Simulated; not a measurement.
Reactions of CHF3Se, SMILES `FC(F)(F)[SeH]`.

Calculated with an electronic-structure code (gas phase, PBE0-D4/def2-TZVP geometries, no zero-point term in ΔE). CCSD(T)/CBS is the MP2 limit (def2-TZVPP, def2-QZVPP) plus CCSD(T) − MP2 in def2-TZVPP, frozen cores. This one scheme is used for every species. For Ge, Se outer-core shells are correlated without core-valence functions, which leaves a few kJ/mol of doubt a bond. Scalar relativity is left out up to krypton. Each species was taken in one conformer, which may not be the lowest.

| reaction | CCSD(T)/CBS(def2) (kJ/mol) |
| --- | --- |
| `FC(F)(F)[SeH]` + `C[BH][GeH3]` → `C[B]([GeH3])[SeH]` + trifluoromethane | ? |
| `FC(F)(F)[SeH]` + `C[O][GeH]([F])[Cl]` → `C[O][Ge]([F])([Cl])[SeH]` + trifluoromethane | -133 |
| `FC(F)(F)[SeH]` + `C=O` → `O=C[SeH]` + trifluoromethane | -65 |
| `FC(F)(F)[SeH]` + `O[SiH2]F` → `O[SiH](F)[SeH]` + trifluoromethane | ? |
| `FC(F)(F)[SeH]` + `CC=C=N` → `CC([SeH])=C=N` + trifluoromethane | -29 |
| `FC(F)(F)[SeH]` + `F[SiH3]` → `F[SiH2][SeH]` + trifluoromethane | -136 |
| `FC(F)(F)[SeH]` + `FC(F)(F)S` → `FC(F)(F)SC(F)(F)F` + H₂Se | 9 |
| `FC(F)(F)[SeH]` + `C[SiH2]O` → `C[SiH2]OC(F)(F)F` + H₂Se | -44 |

Problem. Fill in the missing values. (Estimate.)

Solution. Computed: `FC(F)(F)[SeH]` + `C[BH][GeH3]` → `C[B]([GeH3])[SeH]` + trifluoromethane: -168.3 kJ/mol; `FC(F)(F)[SeH]` + `O[SiH2]F` → `O[SiH](F)[SeH]` + trifluoromethane: -136.3 kJ/mol.

Largest T1 diagnostic: 0.015, for `C=O`.

Wall-clock times of runs on species here (3 to 12 atoms): PBE0-D4/def2-TZVPP single point (19 runs), 0.35 to 9.5 s each on 2 to 4 threads, plus one NVIDIA H100 GPU for 3 of the runs; PBE0-D4/def2-TZVP vibrational analysis (15 runs), 4 s to 2.7 min each on 2 to 4 threads, plus one NVIDIA H100 GPU for one of the runs. They ran on various AMD EPYC, Arm Neoverse and Intel Xeon processors (where recorded). Some hosts and some GPUs were shared, and the program was a development build.
